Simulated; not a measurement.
Values are calculated unless marked as measured or tabulated.
Species: the protactinium ion Pa+. Configuration: [Xe] 4f14 5d10 5f2 6p6 7s2 6f2 (not the ground configuration).

Code: a radial shooting solver on a logarithmic mesh with Libxc functionals. Model: scalar-relativistic Kohn-Sham, PBE, spin-polarised, spherical densities, finite nucleus; open shells are filled with parallel spins first (spin-orbit coupling, left out, can overturn this in heavy ions); Fermi nuclear charge, rms radius 5.6995 fm.

Energy parts (eV):
total: -739773.56
kinetic: 865040.75
electron-nucleus: -1866203.55
Hartree: 273947.42
exchange-correlation: -12558.18

Orbitals (lengths in bohr, moments of r in powers of bohr; <r^-3> diverges for s and p1/2):
[
 {"orbital": "1s down", "occ.": "1", "eigenvalue (eV)": "-112913.6", "<r^-3>": "-", "<r^4>": "2.077e-07"},
 {"orbital": "1s up", "occ.": "1", "eigenvalue (eV)": "-112913.6", "<r^-3>": "-", "<r^4>": "2.077e-07"},
 {"orbital": "2s up", "occ.": "1", "eigenvalue (eV)": "-21046.35", "<r^-3>": "-", "<r^4>": "0.00002860"},
 {"orbital": "2s down", "occ.": "1", "eigenvalue (eV)": "-21046.35", "<r^-3>": "-", "<r^4>": "0.00002860"},
 {"orbital": "2p up", "occ.": "3", "eigenvalue (eV)": "-17566.32", "<r^-3>": "45340", "<r^4>": "0.00002573"},
 {"orbital": "2p down", "occ.": "3", "eigenvalue (eV)": "-17566.32", "<r^-3>": "45340", "<r^4>": "0.00002573"},
 {"orbital": "3s up", "occ.": "1", "eigenvalue (eV)": "-5311.869", "<r^-3>": "-", "<r^4>": "0.001010"},
 {"orbital": "3s down", "occ.": "1", "eigenvalue (eV)": "-5311.678", "<r^-3>": "-", "<r^4>": "0.001010"},
 {"orbital": "3p up", "occ.": "3", "eigenvalue (eV)": "-4342.424", "<r^-3>": "10950", "<r^4>": "0.001194"},
 {"orbital": "3p down", "occ.": "3", "eigenvalue (eV)": "-4342.225", "<r^-3>": "10950", "<r^4>": "0.001194"},
 {"orbital": "3d up", "occ.": "5", "eigenvalue (eV)": "-3484.065", "<r^-3>": "1229", "<r^4>": "0.0009209"},
 {"orbital": "3d down", "occ.": "5", "eigenvalue (eV)": "-3483.912", "<r^-3>": "1229", "<r^4>": "0.0009208"},
 {"orbital": "4s up", "occ.": "1", "eigenvalue (eV)": "-1361.476", "<r^-3>": "-", "<r^4>": "0.02055"},
 {"orbital": "4s down", "occ.": "1", "eigenvalue (eV)": "-1361.349", "<r^-3>": "-", "<r^4>": "0.02055"},
 {"orbital": "4p up", "occ.": "3", "eigenvalue (eV)": "-1044.425", "<r^-3>": "2861", "<r^4>": "0.02839"},
 {"orbital": "4p down", "occ.": "3", "eigenvalue (eV)": "-1044.321", "<r^-3>": "2860", "<r^4>": "0.02839"},
 {"orbital": "4d up", "occ.": "5", "eigenvalue (eV)": "-719.4972", "<r^-3>": "291.9", "<r^4>": "0.03590"},
 {"orbital": "4d down", "occ.": "5", "eigenvalue (eV)": "-719.3850", "<r^-3>": "291.9", "<r^4>": "0.03588"},
 {"orbital": "4f up", "occ.": "7", "eigenvalue (eV)": "-373.3373", "<r^-3>": "64.76", "<r^4>": "0.04250"},
 {"orbital": "4f down", "occ.": "7", "eigenvalue (eV)": "-373.1543", "<r^-3>": "64.75", "<r^4>": "0.04244"},
 {"orbital": "5s up", "occ.": "1", "eigenvalue (eV)": "-318.5498", "<r^-3>": "-", "<r^4>": "0.3793"},
 {"orbital": "5s down", "occ.": "1", "eigenvalue (eV)": "-317.8957", "<r^-3>": "-", "<r^4>": "0.3775"},
 {"orbital": "5p up", "occ.": "3", "eigenvalue (eV)": "-221.3042", "<r^-3>": "664.1", "<r^4>": "0.6234"},
 {"orbital": "5p down", "occ.": "3", "eigenvalue (eV)": "-220.4039", "<r^-3>": "667.2", "<r^4>": "0.6195"},
 {"orbital": "5d up", "occ.": "5", "eigenvalue (eV)": "-117.3368", "<r^-3>": "54.95", "<r^4>": "1.286"},
 {"orbital": "5d down", "occ.": "5", "eigenvalue (eV)": "-116.1504", "<r^-3>": "55.32", "<r^4>": "1.278"},
 {"orbital": "6p up", "occ.": "3", "eigenvalue (eV)": "-42.2874", "<r^-3>": "124.5", "<r^4>": "16.83"},
 {"orbital": "6p down", "occ.": "3", "eigenvalue (eV)": "-41.2166", "<r^-3>": "121.9", "<r^4>": "17.22"},
 {"orbital": "5f up", "occ.": "2", "eigenvalue (eV)": "-24.2357", "<r^-3>": "5.775", "<r^4>": "8.998"},
 {"orbital": "5f down", "occ.": "0", "eigenvalue (eV)": "-22.9118", "<r^-3>": "5.745", "<r^4>": "9.396"},
 {"orbital": "7s up", "occ.": "1", "eigenvalue (eV)": "-15.7478", "<r^-3>": "-", "<r^4>": "199.7"},
 {"orbital": "7s down", "occ.": "1", "eigenvalue (eV)": "-15.0325", "<r^-3>": "-", "<r^4>": "195.5"},
 {"orbital": "6f up", "occ.": "2", "eigenvalue (eV)": "-3.4462", "<r^-3>": "0.2567", "<r^4>": "2296"}
]

The highest occupied level is 6f up at -3.446 eV. The configuration is held as typed, so some empty levels lie below it. The density falls to 0.001 e/bohr^3 at r = 5.83 bohr. Summed over all electrons, <r^2> = 143.9 bohr^2, which gives a Langevin (diamagnetic) susceptibility term of -114 x 10^-6 cm^3/mol.

Run on one thread of a shared host, so times are rough (Arm Neoverse V2): 0.32 s of CPU time, 0.32 s wall, 15 iterations on 2398 mesh points.
